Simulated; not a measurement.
Consider the substitution at a C–C bond: `CC(C)(C)[O][Zn][F]` + `C[Si]O` → `CO[Si]C` + `CC(C)[O][Zn][F]`.

Calculated with an electronic-structure code (gas phase, PBE0-D4/def2-TZVP geometries, no zero-point term in ΔE). CCSD(T)/CBS adds triple-zeta CCSD(T) − MP2 to the extrapolated MP2 energy (def2 sets, frozen cores). This one scheme is used for every species. DFT in def2-TZVPP. Scalar relativity is left out up to krypton. One conformer a species, not always the lowest.

`CC(C)(C)[O][Zn][F]`:

Cartesian coordinates in Å:
```
C 0.840 -1.181 -1.025
C 0.079 -0.176 -0.170
C 0.688 1.212 -0.320
C 0.099 -0.606 1.292
O -1.251 -0.178 -0.657
Zn -2.506 0.847 0.038
F -3.831 1.807 0.634
H 0.385 -2.169 -0.933
H 1.887 -1.248 -0.718
H 0.802 -0.883 -2.074
H 1.734 1.233 -0.006
H 0.146 1.938 0.299
H 0.631 1.537 -1.361
H -0.378 -1.581 1.404
H -0.443 0.118 1.913
H 1.118 -0.670 1.682
```

`C[Si]O`:

Z-matrix (Å, degrees):
```
C
Si 1 1.905
H 1 1.093 2 112.5
H 1 1.098 2 110.4 3 120.8
H 1 1.098 2 110.4 3 -120.7
O 2 1.656 1 100.5 3 -179.8
H 6 0.962 2 119.1 1 -0.0
```

`CO[Si]C`:

Cartesian coordinates in Å:
```
C -1.485 -0.459 0.134
O -0.592 -1.095 -0.749
Si 0.994 -0.868 -1.123
C 1.491 0.601 -0.011
H -1.860 -1.191 0.854
H -1.015 0.364 0.678
H -2.334 -0.069 -0.434
H 1.359 0.371 1.053
H 0.898 1.497 -0.228
H 2.543 0.848 -0.173
```

`CC(C)[O][Zn][F]`:

Cartesian coordinates in Å:
```
C 0.525 0.906 0.971
C 0.025 0.607 -0.430
C -1.368 0.006 -0.413
O 0.929 -0.211 -1.134
Zn 1.317 -1.846 -0.598
F 1.787 -3.471 -0.183
H 0.549 -0.014 1.571
H -0.123 1.618 1.488
H 1.535 1.319 0.936
H -0.014 1.552 -0.991
H -2.093 0.681 0.047
H -1.698 -0.219 -1.429
H -1.372 -0.927 0.166
```

**Question.** Is it downhill or uphill in electronic energy at CCSD(T)/CBS, and by how much? (Estimate.)

**Answer.** Computed: Uphill: ΔE = +17.3 kcal/mol.

**Question.** What do these levels give: r2SCAN-D4, PBE0-D4, r2SCAN, PBE0, SCS-MP2/def2-QZVPP, HF/CBS(def2)? (An estimate is asked.)

**Answer.** The program gave: r2SCAN-D4 15.8, PBE0-D4 15.5, r2SCAN 15.6, PBE0 15.0, SCS-MP2/def2-QZVPP 17.0, HF/CBS(def2) 12.8 kcal/mol.

Largest T1 diagnostic among the species: 0.016.

In def2-TZVPP, CCSD(T) changes the Hartree–Fock value by +3.9 kcal/mol (the triples alone add +0.4 kcal/mol) and MP2 by +5.4 kcal/mol. The D4 term adds +0.9 kcal/mol with B3LYP and +0.5 kcal/mol with PBE0; it sums over pairs of atoms, weighted by their polarisabilities, and B3LYP, whose exchange is more repulsive, gets the larger term.

B3LYP here is the variant with VWN-RPA as its local correlation; programs differ in this.

Wall times of runs on species here (7 to 16 atoms): PBE0-D4/def2-TZVPP single point (4 runs), 2.1 to 11 s each on 2 threads, plus one NVIDIA H100 GPU for 2 of the runs; CCSD(T)/def2-QZVPP single point, 4.2 s on one NVIDIA H100 GPU, with 2 threads; r2SCAN-D4/def2-TZVPP single point (4 runs), 2.9 to 9 s each on 2 threads, plus one NVIDIA H100 GPU for 2 of the runs; PBE0-D4/def2-TZVP relaxation (4 runs), 33 to 61 s each on 2 threads, plus one NVIDIA H100 GPU for 2 of the runs; CCSD(T)/def2-TZVPP single point (2 runs), 19 to 71 s each on 2 threads; PBE0-D4/def2-TZVP vibrational analysis (3 runs), 72 s to 4.9 min each on 2 threads, plus one NVIDIA H100 GPU for one of the runs. The processor was AMD EPYC 7R13 (where recorded). Some hosts and some GPUs were shared, so the times are rough. The program was a development build.
